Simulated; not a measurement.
Compare A (`COC(=O)C1CC1`) with its isomer B (`CC1(C)COC1=O`).

Computed with an electronic-structure code on PBE0-D4/def2-TZVP structures; ΔE is electronic, products minus reactants. CBS: MP2 limit from def2 TZ/QZ plus the TZ coupled-cluster correction, frozen cores. Functionals use def2-TZVPP. B3LYP here is the variant with VWN-RPA as its local correlation; programs differ in this. Each species was taken in one conformer, which may not be the lowest.

(1) Which isomer does CCSD(T)/CBS put lower? Give the gap. (Best estimate.)

(2) Give E(B) − E(A) in kJ/mol with CCSD/def2-TZVPP, B3LYP, LDA (SPW92), CCSD(T)/def2-SVP, BLYP-D4, r2SCAN-D4, PBE0-D4. (Estimate.)

Largest T1 diagnostic: 0.014.

## Answers

(1) The program gave: B, by 41.8 kJ/mol.

(2) Computed: CCSD/def2-TZVPP -40.1, B3LYP -29.6, LDA (SPW92) -36.4, CCSD(T)/def2-SVP -36.8, BLYP-D4 -39.0, r2SCAN-D4 -34.2, PBE0-D4 -37.6. None reverses the order clearly.

From BLYP to BHLYP (50 % exact exchange), in def2-TZVPP and without D4, E(B) − E(A) moves by +4.8 kJ/mol. The D4 term adds −5.5 kJ/mol with B3LYP and −2.9 kJ/mol with PBE0; it sums over pairs of atoms, weighted by their polarisabilities, and B3LYP, whose exchange is more repulsive, gets the larger term.

Wall-clock times of runs on species here (15 atoms): CCSD(T)/def2-SVP single point (2 runs), 1.7 to 13 s each; PBE0-D4/def2-TZVP vibrational analysis, 4.7 min. They ran on one NVIDIA H100 GPU, with 2 threads of AMD EPYC 7R13. The hosts and some GPUs were shared with other jobs. The program was a development build.
